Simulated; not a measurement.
Reactions of `[CH3][AlH][SiH2]C`.

Gas-phase electronic energies from the program, PBE0-D4/def2-TZVP geometries. CCSD(T)/CBS is the MP2 limit (def2-TZVPP, def2-QZVPP) plus CCSD(T) − MP2 in def2-TZVPP, frozen cores. This one scheme is used for every species. Elements past krypton have def2 core potentials. For Sn, Ti outer-core shells are correlated without core-valence functions, which leaves a few kJ/mol of doubt a bond. Scalar relativity is left out up to krypton. One conformer a species, not always the lowest.

(1) Order these by ΔE at CCSD(T)/CBS, lowest first. (An estimate is asked.)
A. `[CH3][AlH][SiH2]C` + `[SnH4]` → `C[SiH2][AlH][SnH3]` + CH₄
B. `[CH3][AlH][SiH2]C` + H₂O → `[CH3][AlH][OH]` + `C[SiH3]`
C. `[CH3][AlH][SiH2]C` + `[SH][Ti]([Cl])([Cl])[Cl]` → `C[SiH2][S][Ti]([Cl])([Cl])[Cl]` + `[CH3][AlH2]`
D. `[CH3][AlH][SiH2]C` + `OC[SiH2]O` → `COC[SiH2]O` + `[CH3][AlH][SiH3]`
E. `[CH3][AlH][SiH2]C` + silanol → `C[SiH2][AlH][O][SiH3]` + CH₄
F. `[CH3][AlH][SiH2]C` + H–F → `C[SiH2][AlH][F]` + CH₄
G. `[CH3][AlH][SiH2]C` + `BC` → `C[BH][AlH][SiH2]C` + CH₄
H. `[CH3][AlH][SiH2]C` → `[CH3][AlH][CH3]` + `[SiH2]`

Largest T1 diagnostic: 0.026, for `[SH][Ti]([Cl])([Cl])[Cl]`, so its coupled-cluster energy is less sure.

Results:

(1) F (-46.8 kcal/mol), E (-41.7 kcal/mol), B (-34.9 kcal/mol), C (-20.7 kcal/mol), A (-14.6 kcal/mol), G (+5.4 kcal/mol), D (+18.0 kcal/mol), H (+55.5 kcal/mol).

Wall-clock times of runs on species here: PBE0-D4/def2-TZVP vibrational analysis (18 runs), 0.8 s to 3.7 min each. They ran on 2 to 4 threads of various AMD EPYC and Arm Neoverse processors (where recorded), plus one NVIDIA H100 GPU for one of the runs. Some shared hosts and GPUs; development build.
